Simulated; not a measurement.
Species: Tb III. Configuration: [Xe] 4f9. Calculated with a radial shooting solver on a logarithmic mesh with Libxc functionals: Dirac Kohn-Sham, PBEsol, spin-unpolarised, spherical densities, point nucleus; open shells fill j = l - 1/2 first.

Unscreened Slater integrals over Kohn-Sham orbitals (eV). Large and small components are both included.

integral          value
F0(4f7/2,4f7/2)  28.536
F2(4f7/2,4f7/2)  13.091
F4(4f7/2,4f7/2)  8.1254
F6(4f7/2,4f7/2)  5.8216
F0(4f7/2,4f5/2)  28.787
F2(4f7/2,4f5/2)  13.223
F4(4f7/2,4f5/2)  8.2108
G2(4f7/2,4f5/2)  13.194
G4(4f7/2,4f5/2)  8.1935
G6(4f7/2,4f5/2)  5.8715
F0(4f7/2,5p3/2)  18.326
F2(4f7/2,5p3/2)  6.3510
G2(4f7/2,5p3/2)  3.5543
G4(4f7/2,5p3/2)  2.6745
F0(4f7/2,5p1/2)  19.289
G4(4f7/2,5p1/2)  3.0567
F0(4f5/2,4f5/2)  29.043
F2(4f5/2,4f5/2)  13.360
F4(4f5/2,4f5/2)  8.2995
F0(4f5/2,5p3/2)  18.398
F2(4f5/2,5p3/2)  6.3050
G2(4f5/2,5p3/2)  3.4679
G4(4f5/2,5p3/2)  2.6202
F0(4f5/2,5p1/2)  19.371
G2(4f5/2,5p1/2)  4.0132
F0(5p3/2,5p3/2)  15.405
F2(5p3/2,5p3/2)  8.2768
F0(5p3/2,5p1/2)  15.884
G2(5p3/2,5p1/2)  8.4395
F0(5p1/2,5p1/2)  16.425

Time and hardware: the run behind this took 0.35 s of wall time on one thread (processor not recorded).
